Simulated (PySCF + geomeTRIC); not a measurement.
A geometry relaxed with B3LYP-D3(BJ)/def2-TZVP (PySCF + geomeTRIC), charge 0, multiplicity 1:

```xyz
4

S      0.9096     0.4670     0.4981
S     -0.9117     0.4717    -0.4898
H      1.5379    -0.4643    -0.2461
H     -1.5358    -0.4755     0.2377
```

Write the SMILES and the bond lengths and angles.

`SS`
Bond lengths (Å): S1–S2 2.072, S1–H3 1.348, S2–H4 1.348. Bond angles (°): S2–S1–H3 98.5, S1–S2–H4 98.5.
